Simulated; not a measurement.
Species: Th I. Configuration: [Rn] 6d2 7s2 (the NIST ground configuration).

Method: Dirac Kohn-Sham, PBE, spin-unpolarised, spherical densities, finite nucleus; open shells fill j = l - 1/2 first; Fermi nuclear charge, rms radius 5.7848 fm; computed with a radial shooting solver on a logarithmic mesh with Libxc functionals.

Energy parts (eV):
| part | energy |
|---|---|
| total | -721704.19 |
| kinetic | 872723.85 |
| electron-nucleus | -1852120.79 |
| Hartree | 270191.50 |
| exchange-correlation | -12498.75 |

Orbitals (lengths in bohr, moments of r in powers of bohr):
orbital  occ.  eigenvalue (eV)      <r^2>
1s1/2       2        -109663.9  0.0002787
2s1/2       2        -20314.83   0.004121
2p1/2       2        -19592.83   0.002849
2p3/2       4        -16160.28   0.004017
3s1/2       2        -5090.317    0.02664
3p1/2       2        -4758.250    0.02397
3p3/2       4        -3972.117    0.03013
3d3/2       4        -3435.236    0.02268
3d5/2       6        -3273.880    0.02432
4s1/2       2        -1279.209     0.1243
4p1/2       2        -1129.862     0.1243
4p3/2       4        -927.2691     0.1525
4d3/2       4        -686.3458     0.1530
4d5/2       6        -648.8632     0.1621
4f5/2       6        -332.8963     0.1589
4f7/2       8        -323.3410     0.1635
5s1/2       2        -281.2454     0.5453
5p1/2       2        -224.2851     0.5965
5p3/2       4        -177.8907     0.7322
5d3/2       4         -94.2043     0.9481
5d5/2       6         -87.3720      1.008
6s1/2       2         -45.2980      2.646
6p1/2       2         -28.8975      3.329
6p3/2       4         -21.0981      4.273
6d3/2       2          -3.2631      11.21
6d5/2       0          -2.7530      12.62
7s1/2       2          -4.3263      18.91

The highest occupied level is 6d3/2 at -3.263 eV. For comparison, the ionisation energy in NIST's Atomic Spectra Database is 6.307 eV (measured). In exact Kohn-Sham theory the highest level is minus the ionisation energy, but local and semilocal functionals leave it too shallow, through self-interaction and a potential that decays too fast; potentials with the right tail come closer.

Beside tabulated values, note that spin-unpolarised runs miss the spin-polarisation part of the exchange energy of open shells.

Timing: the calculation behind this took 0.27 s of wall time on one thread (processor not recorded).
